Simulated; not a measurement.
`[BH2][GeH2][CH3]` + `BO[CH2][AlH2]` → `[CH3][GeH2][CH2][AlH2]` + `BOB`  (redistribution)

Computed with an electronic-structure code on PBE0-D4/def2-TZVP structures; ΔE is electronic, products minus reactants. CCSD(T)/CBS adds triple-zeta CCSD(T) − MP2 to the extrapolated MP2 energy (def2 sets, frozen cores). This one scheme is used for every species. DFT in def2-TZVPP. B3LYP here is the variant with VWN-RPA as its local correlation; programs differ in this. For Ge outer-core shells are correlated without core-valence functions, which leaves a few kJ/mol of doubt a bond. Scalar relativity is left out up to krypton. Each species was taken in one conformer, which may not be the lowest.

`[BH2][GeH2][CH3]`:

Z-matrix (Å, degrees):
```
Ge
C 1 1.959
B 1 2.058 2 115.1
H 1 1.547 2 109.0 3 -121.8
H 1 1.546 2 109.2 3 123.0
H 2 1.091 1 110.2 3 59.4
H 2 1.091 1 110.2 3 -60.2
H 2 1.090 1 110.7 3 179.6
H 3 1.195 1 119.9 2 178.0
H 3 1.196 1 122.3 2 -2.4
```

`BO[CH2][AlH2]`:

```xyz
10

B     1.182    1.463    0.600
O     0.098    1.089   -0.087
C    -0.013   -0.186   -0.723
Al   -1.401   -1.333    0.097
H     2.126    0.720    0.693
H     1.158    2.548    1.105
H     0.962   -0.696   -0.720
H    -0.251   -0.009   -1.779
H    -2.066   -0.925    1.476
H    -1.796   -2.670   -0.662
```

`[CH3][GeH2][CH2][AlH2]`:

Z-matrix (Å, degrees):
```
Ge
C 1 1.952
Al 1 2.760 2 45.3
C 1 1.946 2 115.6 3 -112.0
H 1 1.602 2 99.7 3 1.6
H 1 1.537 2 115.1 3 112.4
H 2 1.090 1 110.6 3 118.4
H 2 1.089 1 111.3 3 -118.7
H 3 1.587 1 112.0 2 110.3
H 3 1.589 1 109.0 2 -111.5
H 4 1.090 1 110.9 2 169.3
H 4 1.091 1 109.6 2 -70.4
H 4 1.091 1 109.6 2 48.9
```

`BOB`:

Z-matrix (Å, degrees):
```
B
O 1 1.366
H 1 1.196 2 117.4
H 1 1.199 2 119.7 3 180.0
B 2 1.365 1 124.6 3 179.9
H 5 1.199 2 119.7 1 -0.1
H 5 1.196 2 117.4 1 180.0
```

```tsv
level	ΔE (kcal/mol)
PBE0-D4	-54.8
B3LYP-D4	-53.3
r2SCAN	-55.6
HF/def2-TZVPP	-54.7
SCS-MP2/def2-TZVPP	-57.4
HF/def2-QZVPP	-54.9
SCS-MP2/def2-QZVPP	-57.6
MP2/CBS(def2)	-59.9
```

(1) What does CCSD(T)/CBS give? (Estimate.)

Largest T1 diagnostic among the species: 0.014.

Answers

(1) The program gave: -56.3 kcal/mol. The listed levels differ from it by 1.5, 3.0, 0.7, 1.6, -1.1, 1.4, -1.3, -3.6 kcal/mol.

The D4 term adds −1.2 kcal/mol with B3LYP and −0.6 kcal/mol with PBE0; it sums over pairs of atoms, weighted by their polarisabilities, and B3LYP, whose exchange is more repulsive, gets the larger term. In def2-TZVPP, CCSD(T) changes the Hartree–Fock value by −1.4 kcal/mol (the triples alone add −0.5 kcal/mol) and MP2 changes it by −4.9 kcal/mol.

CCSD(T)/CBS has its own doubt, a few kJ/mol and more with outer-core shells, so smaller differences from it don't rank the levels.

Wall-clock times of runs on species here (7 to 13 atoms): PBE0-D4/def2-TZVPP single point (4 runs), 2.6 to 5.5 s each on 2 to 4 threads; B3LYP-D4/def2-TZVPP single point (4 runs), 3.4 to 7 s each on 2 to 4 threads; MP2/def2-QZVPP single point (3 runs), 21 to 32 s each on 2 to 4 threads; CCSD(T)/def2-TZVPP single point (4 runs), 5.5 s to 4.4 min each on 2 to 4 threads; CCSD(T)/def2-QZVPP single point, 71 s on 4 threads; PBE0-D4/def2-TZVP vibrational analysis (3 runs), 24 s to 2.4 min each on 2 to 4 threads. They ran on various Arm Neoverse and Intel Xeon processors. The hosts were shared with other jobs. The program was a development build.
